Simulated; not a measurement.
Results of a calculation; reference values are marked as such.
Species: neutral iron. Configuration: [Ar] 3d6 4s2. Level of theory: scalar-relativistic Kohn-Sham, r2SCAN, spin-polarised, spherical densities, finite nucleus; open shells are filled with parallel spins first; meta-GGA in the generalised Kohn-Sham scheme; Fermi nuclear charge, rms radius 3.7377 fm (a radial shooting solver on a logarithmic mesh with Libxc functionals).

Local quantities along the radius. ELF = 1/(1 + alpha^2) is the electron localisation function; alpha = (tau - tau_W)/tau_unif compares the Pauli kinetic energy density with that of the uniform gas (summed over spins). tau is taken from the large components.

r (bohr)    ELF    alpha
0.002943  1.000  0.01648
0.003399  1.000  0.01682
0.003894  1.000  0.01726
0.004497  1.000  0.01787
0.005152  1.000  0.01860
0.00595   1.000  0.01957
0.006871  1.000  0.02080
0.007872  1.000  0.02227
0.009092  0.999  0.02423
0.0105    0.999  0.02675
0.01203   0.999  0.02982
0.01389   0.999  0.03406
0.01604   0.998  0.03974
0.01838   0.998  0.04702
0.02123   0.997  0.05770
0.02432   0.995  0.07204
0.02809   0.991  0.09426
0.03244   0.984   0.1281
0.03716   0.969   0.1777
0.04292   0.936   0.2612
0.04957   0.864   0.3974
0.05679   0.735   0.6006
0.06559   0.543   0.9166
0.07574   0.371    1.301
0.08678   0.287    1.577
0.1002    0.287    1.576
0.1148    0.369    1.306
0.1326    0.525   0.9507
0.1531    0.682   0.6827
0.1755    0.779   0.5330
0.2026    0.824   0.4622
0.234     0.817   0.4738
0.2681    0.740   0.5926
0.3096    0.529   0.9445
0.3547    0.277    1.615
0.4097    0.168    2.224
0.4731    0.234    1.811
0.5421    0.453    1.098
0.626     0.678   0.6890
0.723     0.774   0.5407
0.8283    0.788   0.5187
0.9566    0.749   0.5790
1.105     0.650   0.7332
1.266     0.500    1.001
1.462     0.323    1.448
1.675     0.212    1.928
1.934     0.181    2.128
2.234     0.236    1.801
2.559     0.367    1.314
2.955     0.538   0.9270
3.413     0.683   0.6815
3.91      0.768   0.5491
4.516     0.809   0.4865
5.215     0.805   0.4916
5.975     0.755   0.5697
6.901     0.620   0.7829
7.906     0.387    1.260
9.13      0.128    2.608
10.54     0.022    6.698

On this mesh the ELF has minima near r = 0.087, 0.41, 1.9 bohr, which separate the shells, and maxima near 0.20 (0.82), 0.83 (0.79), 4.5 (0.81).

Cost: the calculation behind this needed 0.28 s of wall time on one thread (processor not recorded).
